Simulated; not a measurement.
Results at the PBE0-D4/def2-TZVP geometry: HOMO energy (ωB97M-V/def2-TZVPP) -11.70 eV; HOMO energy (PBE0/def2-TZVPP) -9.55 eV; zero-point energy (PBE0-D4/def2-TZVP) 28.9 kJ/mol.

**Question.** Which molecule gave them?
A. `[O]=[Mo]([F])([F])([Cl])[Cl]`
B. `[CH3][Mo](=[NH])(=[NH])[Cl]`
C. `[CH3][Mo](=[S])(=[S])[Cl]`
D. `[NH]=[Mo](=[NH])([OH])[Cl]`

**Answer.** A. The others give `[NH]=[Mo](=[NH])([OH])[Cl]`: -10.30, -8.09, 112.2; `[CH3][Mo](=[NH])(=[NH])[Cl]`: -10.23, -8.02, 170.8; `[CH3][Mo](=[S])(=[S])[Cl]`: -9.44, -7.48, 106.2.

Wall times of runs on species here: PBE0-D4/def2-TZVP vibrational analysis (4 runs), 87 s to 2.8 min each. They ran on 4 threads of various Arm Neoverse and Intel Xeon processors. Shared hosts; development build.
